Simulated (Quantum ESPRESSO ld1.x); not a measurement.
Values are calculated unless marked as measured or tabulated.
Rn2+, 84 electrons, occupied as [Hg] 6p4. Level of theory: Dirac Kohn-Sham, PBEsol, spin-unpolarised, spherical densities, point nucleus; open shells fill j = l - 1/2 first (ld1.x of Quantum ESPRESSO 7.5).

Spin-orbit splittings of the eigenvalues, e(l+1/2) - e(l-1/2), with zeta = 2 splitting/(2l+1) and mean radii in bohr:

shell,occ.,splitting (eV),zeta (eV),<r> j=l-1/2,<r> j=l+1/2
2p,6,2750,1834,0.05103,0.06046
3p,6,622.0,414.7,0.1533,0.1704
3d,10,130.2,52.08,0.1475,0.1527
4p,6,156.5,104.3,0.3563,0.3917
4d,10,29.14,11.65,0.3925,0.4035
4f,14,7.042,2.012,0.4044,0.4102
5p,6,32.81,21.87,0.8111,0.8954
5d,10,4.444,1.777,1.055,1.090
6p,4,4.378,2.919,2.079,2.322

The run behind this needed 0.8 s of wall time on one thread (processor not recorded).
